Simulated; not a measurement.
Two structures of CH$_{7}$GaO$_{2}$, singlet, reached by relaxing down either side of one saddle point (PBE0-D4/def2-TZVP). Energies are electronic, without zero-point energy. Basis: def2-TZVPP and def2-QZVPP; cores frozen in the correlated methods. Filled d shells of the heavier atoms are correlated. The def2 sets are not built for correlating such inner shells, so the correlated values are less sure here. Extrapolation: Hartree–Fock as exp(−7.88 √X), correlation as X^−2.97. First:

```
11
angstrom
Ga -0.4808 -0.0597 0.4219
C 0.5927 1.5548 0.2473
O -2.1626 -0.1401 -0.1639
O 0.0175 -1.6059 1.1843
H 0.6035 -1.1145 -2.2068
H 0.6850 -1.6365 -1.6768
H 1.5436 1.3299 -0.2389
H 0.0574 2.2972 -0.3448
H 0.8070 1.9786 1.2303
H -2.5678 -0.9949 0.0001
H 0.9047 -1.6087 1.5472
```

Second:

```
atom    x (Å)    y (Å)    z (Å)
 Ga1  -0.6104  -1.3265  -0.1683
  C2   0.9217   1.4860  -0.3638
  O3  -2.1784  -0.5053  -0.3474
  O4  -0.1348  -1.5223   1.5445
  H5   1.4963   0.9033  -1.0851
  H6   0.1768  -1.8528  -1.3910
  H7   1.3361   2.4927  -0.3121
  H8  -0.1205   1.5478  -0.6812
  H9   0.9850   1.0276   0.6247
 H10  -2.5642  -0.2637   0.4982
 H11   0.6926  -1.9869   1.6814
```

Question: Which bonds change from the first to the second?

Answer: CH₅GaO₂ ([CH3][Ga]([OH])[OH]) + H₂ → GaH₃O₂ ([OH][GaH][OH]) + CH₄; bonds formed: Ga1–H6, C2–H5; bonds broken: Ga1–C2, H5–H6.

Question: Give the saddle point's structure and its height above each. (Judge from chemistry; the value comes from the calculation.)

Answer: Computed: 2.133 eV above the first and 2.439 eV above the second (CCSD(T) at an estimated basis limit (MP2 extrapolated from triple and quadruple zeta, plus CCSD(T) − MP2 in triple zeta)).
```
11
angstrom
Ga -0.4235 -0.5482 0.1028
C 0.6843 1.2637 -0.1731
O -2.1193 -0.1874 -0.3138
O -0.0101 -1.5139 1.5503
H 0.7514 -0.0160 -0.9527
H 0.5559 -1.0392 -1.2997
H 1.4669 1.5052 -0.9024
H -0.1338 1.9676 -0.3370
H 1.1268 1.3913 0.8172
H -2.7268 -0.8487 0.0239
H 0.8284 -1.9742 1.4844
```

T1 diagnostic: at most 0.014.

Labels in which every atom is bracketed show which atoms are joined, not bond orders.

For scale, one of the runs: CCSD(T)/def2-TZVPP, 239 basis functions, launched by `dft run in.yaml --threads 8 --pin off --events-out ev --progress --plain --max-ram 19148MiB`. Hardware: 8 CPU threads of an Arm Neoverse N1, shared host. Wall time 2.4 min; peak host memory 4.8 GiB.
